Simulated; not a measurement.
All-electron atom: Ba+ in [Xe] 6p1 (not the ground configuration).

All-electron calculation, non-relativistic Kohn-Sham, TPSS, spin-polarised, spherical densities, point nucleus; open shells are filled with parallel spins first (spin-orbit coupling, left out, can overturn this in heavy ions); meta-GGA in the generalised Kohn-Sham scheme; relativity is left out, which matters for an element this heavy. Program: a radial shooting solver on a logarithmic mesh with Libxc functionals.

Energy parts (hartree):
total: -7885.6415
kinetic: 7882.9747
electron-nucleus: -18661.6144
Hartree: 3084.2899
exchange-correlation: -191.2917

Orbitals (lengths in bohr, moments of r in powers of bohr; r(90%) holds 90 % of the orbital's charge):
[
 {"orbital": "1s up", "occ.": "1", "eigenvalue (hartree)": "-1308.474", "r(90%)": "0.0482"},
 {"orbital": "1s down", "occ.": "1", "eigenvalue (hartree)": "-1308.474", "r(90%)": "0.0482"},
 {"orbital": "2s up", "occ.": "1", "eigenvalue (hartree)": "-201.4262", "r(90%)": "0.179"},
 {"orbital": "2s down", "occ.": "1", "eigenvalue (hartree)": "-201.4261", "r(90%)": "0.179"},
 {"orbital": "2p up", "occ.": "3", "eigenvalue (hartree)": "-189.9764", "r(90%)": "0.160"},
 {"orbital": "2p down", "occ.": "3", "eigenvalue (hartree)": "-189.9763", "r(90%)": "0.160"},
 {"orbital": "3s up", "occ.": "1", "eigenvalue (hartree)": "-42.75800", "r(90%)": "0.448"},
 {"orbital": "3s down", "occ.": "1", "eigenvalue (hartree)": "-42.75788", "r(90%)": "0.448"},
 {"orbital": "3p up", "occ.": "3", "eigenvalue (hartree)": "-37.85843", "r(90%)": "0.443"},
 {"orbital": "3p down", "occ.": "3", "eigenvalue (hartree)": "-37.85827", "r(90%)": "0.443"},
 {"orbital": "3d up", "occ.": "5", "eigenvalue (hartree)": "-28.77807", "r(90%)": "0.417"},
 {"orbital": "3d down", "occ.": "5", "eigenvalue (hartree)": "-28.77790", "r(90%)": "0.417"},
 {"orbital": "4s up", "occ.": "1", "eigenvalue (hartree)": "-8.57817", "r(90%)": "1.01"},
 {"orbital": "4s down", "occ.": "1", "eigenvalue (hartree)": "-8.57785", "r(90%)": "1.01"},
 {"orbital": "4p up", "occ.": "3", "eigenvalue (hartree)": "-6.78709", "r(90%)": "1.06"},
 {"orbital": "4p down", "occ.": "3", "eigenvalue (hartree)": "-6.78675", "r(90%)": "1.06"},
 {"orbital": "4d up", "occ.": "5", "eigenvalue (hartree)": "-3.68195", "r(90%)": "1.20"},
 {"orbital": "4d down", "occ.": "5", "eigenvalue (hartree)": "-3.68148", "r(90%)": "1.20"},
 {"orbital": "5s up", "occ.": "1", "eigenvalue (hartree)": "-1.40338", "r(90%)": "2.45"},
 {"orbital": "5s down", "occ.": "1", "eigenvalue (hartree)": "-1.40126", "r(90%)": "2.45"},
 {"orbital": "5p up", "occ.": "3", "eigenvalue (hartree)": "-0.93848", "r(90%)": "2.79"},
 {"orbital": "5p down", "occ.": "3", "eigenvalue (hartree)": "-0.93646", "r(90%)": "2.79"},
 {"orbital": "6p up", "occ.": "1", "eigenvalue (hartree)": "-0.20989", "r(90%)": "7.69"}
]

The highest occupied level is 6p up at -5.711 eV. Summed over all electrons, <r^2> = 78.28 bohr^2, which gives a Langevin (diamagnetic) susceptibility term of -62 x 10^-6 cm^3/mol.

Time and hardware: the calculation behind this took 0.28 s on one thread (processor not recorded).
